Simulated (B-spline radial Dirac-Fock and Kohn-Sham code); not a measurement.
## Binding energies of U⁺ in different valence configurations

Method: ΔSCF Dirac-Fock with Breit, self-energy and vacuum polarisation, finite nucleus, configuration average. Computed with an atomic code on a B-spline grid. Correlation energy is missing from these numbers.

Reference: the tabulated ground configuration [Rn] 5f3 7s2, with 2p3/2 17181.1 eV, 3p1/2 5203.3 eV, 3p3/2 4324.3 eV, 3d5/2 3568.2 eV, 4s 1463.2 eV, 4f5/2 405.3 eV, Kα1 98425.2 eV, Kβ1 111282.0 eV, Lα1 13612.8 eV, Lβ2 16424.1 eV.

Shifts from the reference in eV.

```csv
configuration,average energy,2p3/2,3p1/2,3p3/2,3d5/2,4s,4f5/2,Kα1,Kβ1,Lα1,Lβ2
[Rn] 5f3 6d1 7s1,+0.73,-1.83,-1.81,-1.80,-1.80,-1.82,-1.78,+0.08,+0.05,-0.03,-0.06
[Rn] 5f1 6d2 7s2,+5.56,+11.28,+12.15,+12.20,+12.11,+12.09,+11.87,-0.78,-1.70,-0.84,-0.71
[Rn] 5f2 7s2 7p1,+5.02,+8.73,+9.13,+9.15,+9.10,+9.09,+8.97,-0.48,-0.90,-0.37,-0.28
[Rn] 5f4 7s1,+2.23,-6.73,-7.07,-7.09,-7.05,-7.09,-6.97,+0.40,+0.75,+0.32,+0.27
```
